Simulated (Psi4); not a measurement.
Cl6Si2, charge -1, doublet, at a GFN2-xTB geometry (a state made from the parent by changing its charge; the spin is typed, not shown lowest) (a gas-phase anion, which may not be bound at this level).

The Psi4 input:
```
memory 2 GB

molecule mol {
-1 2
Cl    2.098559   -0.244712   -1.479515
Si    1.101280    0.216462    0.300908
Cl    2.631995    1.524427    1.120742
Cl    1.515493   -1.437916    1.512771
Si   -1.101280   -0.216462   -0.300908
Cl   -1.515493    1.437916   -1.512771
Cl   -2.631995   -1.524427   -1.120742
Cl   -2.098559    0.244712    1.479515
}

set {
  basis 3-21g
  reference uks
}

energy('m06-l')
print_variables()
```

### Question
What does this run give for the nuclear repulsion energy, number of basis functions?

### Answer

```
Property                         Result
-------------------------  ------------
nuclear repulsion energy   1176.1179 Eh
number of basis functions           104
```

The nuclear repulsion energy follows from the geometry alone, and the number of basis functions from the atoms and the basis set. Neither depends on the charge, the spin or the state on which the SCF converges.

### Question
Roughly what does it cost on one core?

### Answer
about 19 core-seconds (a rough figure).
